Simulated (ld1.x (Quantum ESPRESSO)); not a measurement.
**Building the PAW potential for Si (LDA (PZ), non-relativistic).**

Si, PAW, made with ld1.x (Quantum ESPRESSO) 7.5 (LDA (PZ), non-relativistic). Core [Ne], reference 3s1.5 3p2.5. Waves: 3s (bound): rcut 1.80, rcutus 2.00 bohr; 3s channel at 2.4 Ry: rcut 1.80, rcutus 2.00 bohr; 3p (bound): rcut 1.60, rcutus 2.20 bohr; 3p channel at 1.65 Ry: rcut 1.60, rcutus 2.20 bohr; 3d channel at 0.5 Ry: rcut 1.30, rcutus 1.70 bohr; 3d channel at 1.5 Ry: rcut 1.30, rcutus 1.70 bohr. Local part: all-electron potential smoothed inside 1.90 bohr (lloc = -1). Core correction: Bessel-smoothed model core inside 1.40 bohr. Augmentation charge: BESSEL, radius 0.95 bohr.

All-electron outer shells of the reference configuration (LDA (PZ), non-relativistic, ld1.x):

| shell | level (eV) | outermost node (bohr) | outermost maximum (bohr) |
| --- | --- | --- | --- |
| 2s | -138.89 | 0.15 | 0.46 |
| 2p | -96.43 | – | 0.39 |
| 3s | -11.22 | 0.72 | 1.77 |
| 3p | -4.47 | 0.72 | 2.11 |

(1) Does the generator finish with these settings?

Results:

(1) No. ld1.x (Quantum ESPRESSO) 7.5 stopped with "new_paw_hamiltonian: negative rho": the spherical valence density built from the smooth waves and the augmentation charge turned negative at some radius.

The calculation behind this lasted 0.93 s of wall time on one thread (processor not recorded).
